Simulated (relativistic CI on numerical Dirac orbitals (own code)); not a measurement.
Inner-shell lines of Zr V

These numbers are calculated, not measured: Dirac-Coulomb-Breit CI, KLI orbitals optimised for each configuration, model QED (radiative potential, 1s self-energy scaled to tabulated hydrogen-like ionisation energies), valence Slater integrals scaled by 0.9 (own radial code, finite nucleus).

Configurations in the expansion (outside the closed core [Ne] 3s2 3d10 4s2 4p6): 3p⁶, 3p⁵4d, 3p⁵5s, 3p⁵5d. Levels of other configurations are missing.

The table holds the strongest lines. The upper levels have an inner-shell vacancy. Auger decay, open to those above the ionisation limit, is not computed, and radiative decays to configurations outside the model are missing too. Absolute energies can be off by a few tenths of a per cent, so close lines can change order. LS names give the leading component, which can be well under half, for lower levels too. Brackets number the levels in order of energy.

```
  λ (Å)            Upper        Lower   A (s⁻¹)  gA (s⁻¹)
36.5714   3p⁵4d ³P°1 [3]  3p⁶ ¹S0 [1]  1.97e+10  5.91e+10
36.4615   3p⁵4d ¹P°1 [8]  3p⁶ ¹S0 [1]  3.01e+11  9.02e+11
 35.475  3p⁵5s ¹P°1 [11]  3p⁶ ¹S0 [1]  5.18e+10  1.55e+11
35.0571  3p⁵4d ³D°1 [15]  3p⁶ ¹S0 [1]  1.47e+11  4.40e+11
34.1285  3p⁵5s ³P°1 [17]  3p⁶ ¹S0 [1]  2.75e+10  8.25e+10
33.9463  3p⁵5d ³P°1 [19]  3p⁶ ¹S0 [1]  3.86e+09  1.16e+10
33.9278  3p⁵5d ¹P°1 [24]  3p⁶ ¹S0 [1]  8.29e+10  2.49e+11
 32.692  3p⁵5d ³D°1 [28]  3p⁶ ¹S0 [1]  4.07e+10  1.22e+11
```

Time and hardware: the calculation behind this needed 0.17 s of wall time on one thread (processor not recorded).
